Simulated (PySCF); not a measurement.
di-tert-butyl telluride (C₈H₁₈Te), SMILES CC(C)(C)[Te]C(C)(C)C.

Geometry: B3LYP-D3(BJ)/def2-SVP. The def2 effective core potentials stand for the cores of Te; spin–orbit coupling is left out.

Two levels are set side by side: PBE/def2-SVP (PySCF) and M06-2X/def2-SVP (PySCF). Same geometry, gas phase. Differences are taken from unrounded values.

```csv
quantity,M06-2X
orbital gap (eV),7.23
highest occupied level (eV),-6.56
lowest empty level (eV),0.67
dipole moment (D),1.47
mean polarisability (bohr³),130.1
```

Q: What does PBE give, and how far is it from M06-2X? (Estimate from the structure and the level; the computed values follow.)

A: 
| quantity | PBE | PBE minus M06-2X |
|---|---|---|
| orbital gap (eV) | 3.47 | -3.76 |
| highest occupied level (eV) | -4.37 | 2.19 |
| lowest empty level (eV) | -0.91 | -1.57 |
| dipole moment (D) | 1.38 | -0.09 |
| mean polarisability (bohr³) | 133.2 | 3.1 |

PBE's occupied levels lie high since its potential decays too fast outside the molecule; exact exchange lowers them and widens the gap. Differences between two approximate levels are no errors against the true value.

Rough cost on one machine, each run with all the roots and properties that it gave: M06-2X against PBE about 4 times.
